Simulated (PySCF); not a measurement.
# Po⁺: excitation energy

Po⁺ [Xe] 4f14 5d10 6s2 6p3 (4S) → Po⁺ [Xe] 4f14 5d10 6s1 6p3 6d1 (6D), as a difference of total energies. Calculation: PySCF 2.14, in aug-cc-pVQZ-DK3 (10s9p7d4f2g, 118 functions); scalar relativity by spin-free X2C-1e. Correlated levels: valence: [Xe] 4f14 5d10 frozen. The calculations carry no spin-orbit coupling.

```csv
method,excitation energy (eV)
UHF,17.955
MP2 (valence),18.896
SCS-MP2 (valence),19.244
CCSD (valence),18.973
CCSD(T) (valence),19.011
```

Problem. How much does correlation contribute at CCSD(T) (valence)?

Solution. 19.011 − (17.955) = 1.056 eV, measured against UHF.

Spin-orbit coupling is strong in these open shells (close to jj coupling). The scalar numbers leave it out and a first-order estimate fails, so it can dominate the gap to the real levels.

The promoted electron is Rydberg-like, and one or two diffuse shells describe it only roughly, which tends to raise the upper state.
